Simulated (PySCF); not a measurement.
C$_{5}$H$_{15}$NSi, charge -1, doublet, geometry from GFN2-xTB (a state made from the parent by changing its charge; the spin is typed, not shown lowest) (in this run its highest filled SCF level lies above zero, so its values depend strongly on the basis, on diffuse functions most of all), atoms displaced at random by about 0.03 Å a coordinate; PySCF with B3LYP/STO-3G, gradient.

PySCF was given this input:
```python
from pyscf import gto, scf, dft

mol = gto.M(
    atom='''
C     1.81933308   -0.69575826    1.28276855
N     1.28912692    0.20069391    0.37096366
C     2.23801723    0.65237047   -0.64694450
Si   -0.51906245   -0.23025631   -0.26903176
C    -2.30260975   -1.00299095   -1.06531883
C    -1.16317047   -0.18328381    1.53416126
C    -0.80044404    1.52143940   -0.99068492
H     1.17959912   -1.10405622    1.97524380
H     2.36405352   -1.63400380    0.85256961
H     2.71244928   -0.19525576    1.85204523
H     2.68855934   -0.20268108   -1.19756758
H     1.66765885    1.20017303   -1.40056622
H     2.99779502    1.20613484   -0.18108143
H    -2.45971141   -1.97336137   -0.71227919
H    -3.09801112   -0.36928209   -0.75466330
H    -2.18901027   -1.05229403   -2.09873505
H    -0.62217190    0.42674673    2.23141838
H    -1.31488779   -1.21004726    1.90469022
H    -2.26398048    0.20513291    1.59889397
H    -1.83923578    1.80355132   -0.92303562
H    -0.55562414    1.51060511   -2.12022625
H    -0.18530421    2.20067699   -0.52619446
''',
    basis='sto-3g',
    charge=-1,
    spin=1,
    verbose=3,
)

mf = dft.UKS(mol)
mf.xc = 'b3lyp'
mf.grids.level = 5
mf.kernel()
g = mf.nuc_grad_method()
g.grid_response = True
grad = g.kernel()
```

The log (banner, timings and long lists left out):

```
converged SCF energy = -537.174868048455  <S^2> = 0.75315187  2S+1 = 2.0031494
--------------- UKS gradients ---------------
         x                y                z
0 C    -0.1448529557     0.0227710562     0.0056732342
1 N     0.0638408406    -0.0446651349     0.0270044882
2 C     0.0306271514     0.0485734465     0.0171979834
3 Si     0.0098441952     0.0138162648     0.0086402712
4 C    -0.0421155453    -0.0288209881    -0.0357723794
5 C     0.0786922550    -0.0014467444     0.0138814238
6 C     0.0172576922     0.0557969674     0.0660134003
7 H     0.0535457751     0.0161580453    -0.0473944627
8 H     0.0107694227    -0.0138717819    -0.0020797517
9 H     0.0233963895     0.0151853529     0.0036142826
10 H    -0.0116870234     0.0005390285     0.0024661256
11 H    -0.0037268149    -0.0141385843     0.0020877824
12 H    -0.0427997890    -0.0331317327    -0.0113592286
13 H     0.0101596894     0.0423418429    -0.0171861483
14 H     0.0246089424    -0.0136221826     0.0001167898
15 H     0.0032835872    -0.0027477437     0.0501046301
16 H    -0.0156617350    -0.0043835201    -0.0151723694
17 H    -0.0126994164    -0.0008750891    -0.0082660303
18 H    -0.0386980491     0.0066500091     0.0066707619
19 H     0.0128247699    -0.0103852619    -0.0037774506
20 H     0.0067414566    -0.0046690323    -0.0360583854
21 H    -0.0333508385    -0.0490742176    -0.0264049669
----------------------------------------------
```
